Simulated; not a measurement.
A nudged elastic band was laid between two geometries of AlF2H2N + H2 (8 atoms, charge 0, multiplicity 1).

These are results of an electronic-structure code, RKS B3LYP-D4/def2-SVP, not measurements.

```json
{
  "movable images": "7",
  "climbing image": "yes",
  "spring": "5.0 eV/Å²",
  "optimiser": "quadratic models (default)",
  "start path": "through a guess of the saddle point",
  "force threshold": "0.05 eV/Å",
  "iteration limit": "60",
  "end points": "relaxed"
}
```

Initial state:

```xyz
8
Properties=species:S:1:pos:R:3
Al -0.012 -0.015 0.401
N 0.029 -0.368 2.123
H -0.785 -0.635 2.667
H 0.871 -0.438 2.685
F 1.390 0.238 -0.452
F -1.433 -0.127 -0.448
H -0.210 2.315 0.307
H -0.266 2.153 1.052
```

Final state:

```xyz
8
Properties=species:S:1:pos:R:3
Al -0.064 0.568 0.003
N -0.050 0.307 2.031
H -0.813 -0.328 2.281
H 0.832 -0.142 2.293
F 1.442 -0.125 -0.291
F -1.381 -0.433 -0.311
H -0.232 2.117 -0.256
H -0.150 1.160 2.586
```

(1) What changes between the two ends?

(2) What energy profile does the band end with?

(3) What is the geometry of the highest image?

(4) What are the harmonic wavenumbers there?

The band took 10 iterations and of the order of 3 core-minutes.

## Answers

(1) Bonds broken: H7–H8. Bonds formed: Al1–H7, N2–H8. AlF2H2N + H2 becomes AlF2H4N.

(2) It converged. The highest image is number 3 of 0 to 8, 64.9 kJ/mol above the first end and 148.8 kJ/mol above the last; the last end lies 83.9 kJ/mol below the first. A vibrational analysis at the climbing image gives one clearly imaginary mode, 1175i cm⁻¹: a first-order saddle point. The orbitals stay closed-shell, which can raise the energy where a bond breaks towards radicals; this wasn't checked here.

| image | path coordinate (Å) | energy (kJ/mol) | H7–H8 (Å) | Al1–H7 (Å) | N2–H8 (Å) |
| --- | --- | --- | --- | --- | --- |
| 0 | 0.00 | 0.0 | 0.77 | 2.34 | 2.75 |
| 1 | 0.47 | 3.7 | 0.77 | 2.31 | 2.39 |
| 2 | 0.93 | 25.8 | 0.80 | 2.06 | 1.92 |
| 3 | 1.40 | 64.9 | 1.01 | 1.80 | 1.43 |
| 4 | 1.74 | 11.8 | 1.38 | 1.68 | 1.13 |
| 5 | 2.09 | -44.2 | 1.81 | 1.60 | 1.03 |
| 6 | 2.44 | -68.7 | 2.22 | 1.59 | 1.02 |
| 7 | 2.79 | -80.5 | 2.62 | 1.58 | 1.02 |
| 8 | 3.14 | -83.9 | 3.00 | 1.58 | 1.02 |

(3) 
```xyz
8
Properties=species:S:1:pos:R:3
Al -0.032 0.264 0.165
N -0.027 0.062 2.027
H -0.816 -0.340 2.535
H 0.837 -0.123 2.539
F 1.439 0.095 -0.589
F -1.433 -0.207 -0.594
H -0.212 1.967 0.709
H -0.172 1.404 1.546
```

(4) 1175i, 161, 231, 281, 326, 501, 641, 667, 699, 826, 962, 976, 1460, 1505, 1826, 1838, 3508, 3603 cm⁻¹.

The run took 3.2 min on 1 thread of Arm Neoverse V1 (shared host), peak memory 0.15 GiB.
